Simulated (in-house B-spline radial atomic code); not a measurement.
**Po⁺: [Xe] 4f14 5d10 5f1 6s2 6p2 (an excited or competing configuration)**

Computed with an all-electron radial atomic-structure program (B-spline basis): Dirac-Hartree-Fock, average of configuration, Fermi nucleus of rms radius 5.5628 fm.

Z_r = [3n² - l(l+1)]/(2<r>); Z_e = n√(-2ε); the last column is Slater's effective charge. Values are occupation-weighted means over j. An effective charge above Z reflects the relativistic contraction of the inner shells.

```
shell  electrons   ε (eV)  <r> (bohr)    Z_r    Z_e  Slater
   1s          2   -93752     0.01554  96.53  83.01   83.70
   2s          2   -17087     0.06465  92.81  70.88   79.85
   2p          6   -14755     0.05907  84.64  65.86   79.85
   3s          2  -4232.2      0.1679  80.42  52.91   72.75
   3p          6    -3548      0.1697  73.66  48.45   72.75
   3d         10  -2788.7      0.1552  67.64  42.95   62.85
   4s          2  -1036.3      0.3697  64.91  34.91   56.25
   4p          6  -805.63      0.3927  58.56  30.78   56.25
   4d         10   -520.5      0.4133  50.81  24.74   44.85
   4f         14  -215.55       0.428  42.05  15.92   33.45
   5s          2  -211.87       0.818  45.85  19.73   26.35
   5p          6  -142.88      0.9234  39.53  16.20   26.35
   5d         10   -57.28       1.163  29.67  10.26   12.85
   6s          2  -34.592       2.015  26.79   9.57    6.80
   6p          2  -21.741       2.496  21.23   7.58    6.80
   5f          1  -3.4818       8.512   3.70   2.53    6.00
```

The least bound orbital is 5f5/2 at -3.48 eV, and it is also the most diffuse (<r> = 8.524 bohr).

Spin-orbit splittings of the orbital energies (j = l + 1/2 above j = l - 1/2 when positive): 2p 2460 eV, 3p 559.4 eV, 3d 117.1 eV, 4p 140.6 eV, 4d 26.52 eV, 4f 6.164 eV, 5p 27.88 eV, 5d 3.668 eV, 6p 3.233 eV, 5f -0.003983 eV.

For the 1s electron the small component carries 10.3 % of the norm, the zero-frequency Breit interaction raises the level by 372.9 eV, self-energy by 244.5 eV, and vacuum polarisation lowers it by 53.78 eV.

The density falls to 0.001 bohr⁻³ at 4.179 bohr; Σ<r²> = 134.46 bohr² gives, by the non-relativistic formula and without the paramagnetism of open shells, a Langevin diamagnetic susceptibility of -106.5×10⁻⁶ cm³/mol.

Run time: the run behind this took 1.7 s (wall time) on one thread (processor not recorded).
